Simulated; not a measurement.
Program: an electronic-structure code. Geometries: PBE0-D4/def2-TZVP. ΔE: electronic, gas phase. CBS: MP2 limit from def2 TZ/QZ plus the TZ coupled-cluster correction, frozen cores. This one scheme is used for every species. Functionals use def2-TZVPP. B3LYP here is the variant with VWN-RPA as its local correlation; programs differ in this. Each species was taken in one conformer, which may not be the lowest.

`N[SiH2]N[SiH](N)Cl` + `C[SiH2]O` → `C[SiH2]O[SiH2]N` + `N[SiH](N)Cl`  (ligand exchange at the Si–N bond)

```tsv
level	ΔE (kJ/mol)	difference from CCSD(T)/CBS
PBE-D4	-45.9	8.0
r2SCAN-D4	-53.8	0.1
PBE0-D4	-49.0	4.9
B3LYP-D4	-54.0	-0.1
ωB97X-V	-54.1	-0.2
ωB97M-V	-52.8	1.1
B2PLYP	-58.5	-4.6
PBE	-50.5	3.4
r2SCAN	-55.1	-1.2
PBE0	-53.1	0.8
B3LYP	-61.4	-7.5
HF/def2-TZVPP	-72.1	-18.2
MP2/def2-TZVPP	-52.1	1.8
SCS-MP2/def2-TZVPP	-56.1	-2.2
CCSD/def2-TZVPP	-56.0	-2.1
CCSD(T)/def2-TZVPP	-52.8	1.1
HF/def2-QZVPP	-73.9	-20.0
MP2/def2-QZVPP	-53.4	0.5
SCS-MP2/def2-QZVPP	-57.3	-3.4
HF/CBS(def2)	-74.1	-20.2
MP2/CBS(def2)	-53.2	0.7
CCSD/CBS(def2)	-57.1	-3.2
CCSD(T)/CBS	-53.9	0
```

Largest T1 diagnostic among the species: 0.011.

In def2-TZVPP, CCSD(T) changes the Hartree–Fock value by +19.4 kJ/mol (the triples alone add +3.2 kJ/mol) and MP2 changes it by +20.0 kJ/mol. The D4 term adds +7.3 kJ/mol with B3LYP and +4.1 kJ/mol with PBE0; it sums over pairs of atoms, weighted by their polarisabilities, and B3LYP, whose exchange is more repulsive, gets the larger term.

CCSD(T)/CBS has its own doubt, a few kJ/mol and more with outer-core shells, so smaller differences from it don't rank the levels.

Wall-clock times of runs on species here (9 to 14 atoms): PBE0-D4/def2-TZVPP single point (4 runs), 2.6 to 5.5 s each on 2 to 4 threads, plus one NVIDIA H100 GPU for one of the runs; PBE0-D4/def2-TZVP vibrational analysis (2 runs), 2.1 to 2.4 min each on 2 threads. They ran on AMD EPYC 7R13 or Arm Neoverse V2 (where recorded). Some hosts and some GPUs were shared, and the program was a development build.
